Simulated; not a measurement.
Values are calculated unless marked as measured or tabulated.
All-electron atom: the meitnerium ion Mt2+ in [Rn] 5f14 6d5 7s2 (not the ground configuration).

Code: a radial shooting solver on a logarithmic mesh with Libxc functionals. Model: Dirac Kohn-Sham, PBEsol, spin-unpolarised, spherical densities, finite nucleus; open shells fill j = l - 1/2 first; Fermi nuclear charge, rms radius 5.97 fm (estimated from 0.836 A^(1/3) + 0.57 fm).

Energy parts (eV):
total: -1195684.25
kinetic: 1656639.12
electron-nucleus: -3263038.02
Hartree: 428518.58
exchange-correlation: -17803.93

Orbitals (lengths in bohr, moments of r in powers of bohr; <r^-3> diverges for s and p1/2; r(max) is where P^2 peaks; r(90%) holds 90 % of the orbital's charge):
| orbital | occ. | eigenvalue (eV) | <r^-3> | r(90%) | r(max) | <r> |
|---|---|---|---|---|---|---|
| 1s1/2 | 2 | -177760.8 | - | 0.0196 | 0.005679 | 0.01035 |
| 2s1/2 | 2 | -35649.84 | - | 0.0684 | 0.03652 | 0.04246 |
| 2p1/2 | 2 | -34697.06 | - | 0.0579 | 0.02425 | 0.03320 |
| 2p3/2 | 4 | -25405.60 | 66660 | 0.0751 | 0.03572 | 0.04605 |
| 3s1/2 | 2 | -9485.982 | - | 0.167 | 0.1047 | 0.1121 |
| 3p1/2 | 2 | -9021.955 | - | 0.159 | 0.09547 | 0.1039 |
| 3p3/2 | 4 | -6790.093 | 17870 | 0.190 | 0.1178 | 0.1268 |
| 3d3/2 | 4 | -6059.693 | 3233 | 0.169 | 0.08923 | 0.1082 |
| 3d5/2 | 6 | -5664.977 | 2204 | 0.177 | 0.09476 | 0.1145 |
| 4s1/2 | 2 | -2675.256 | - | 0.345 | 0.2319 | 0.2408 |
| 4p1/2 | 2 | -2450.182 | - | 0.343 | 0.2262 | 0.2364 |
| 4p3/2 | 4 | -1821.520 | 5167 | 0.402 | 0.2673 | 0.2787 |
| 4d3/2 | 4 | -1469.511 | 909.6 | 0.399 | 0.2534 | 0.2704 |
| 4d5/2 | 6 | -1365.003 | 598.3 | 0.415 | 0.2641 | 0.2818 |
| 4f5/2 | 6 | -902.0444 | 161.2 | 0.399 | 0.2168 | 0.2615 |
| 4f7/2 | 8 | -871.6589 | 146.8 | 0.406 | 0.2214 | 0.2669 |
| 5s1/2 | 2 | -685.2045 | - | 0.675 | 0.4639 | 0.4792 |
| 5p1/2 | 2 | -586.2808 | - | 0.693 | 0.4691 | 0.4883 |
| 5p3/2 | 4 | -410.3281 | 1437 | 0.812 | 0.5476 | 0.5731 |
| 5d3/2 | 4 | -265.9358 | 225.6 | 0.882 | 0.5690 | 0.6109 |
| 5d5/2 | 6 | -240.6515 | 145.0 | 0.920 | 0.5918 | 0.6373 |
| 6s1/2 | 2 | -132.3495 | - | 1.41 | 0.9346 | 1.001 |
| 6p1/2 | 2 | -98.4352 | - | 1.54 | 0.9877 | 1.078 |
| 5f5/2 | 6 | -73.2104 | 27.15 | 1.17 | 0.6494 | 0.7672 |
| 5f7/2 | 8 | -68.2880 | 24.17 | 1.20 | 0.6627 | 0.7866 |
| 6p3/2 | 4 | -64.6183 | 257.3 | 1.88 | 1.187 | 1.316 |
| 6d3/2 | 4 | -26.9740 | 24.34 | 2.59 | 1.456 | 1.740 |
| 7s1/2 | 2 | -25.4245 | - | 3.42 | 2.157 | 2.401 |
| 6d5/2 | 1 | -24.3476 | 14.72 | 2.76 | 1.541 | 1.851 |

The highest occupied level is 6d5/2 at -24.348 eV. Summed over all electrons, <r^2> = 63.09 bohr^2, which gives a Langevin (diamagnetic) susceptibility term of -50 x 10^-6 cm^3/mol. The density falls to 0.001 e/bohr^3 at r = 3.99 bohr.

Cost: the run behind this took 0.26 s of wall time on one thread (processor not recorded).
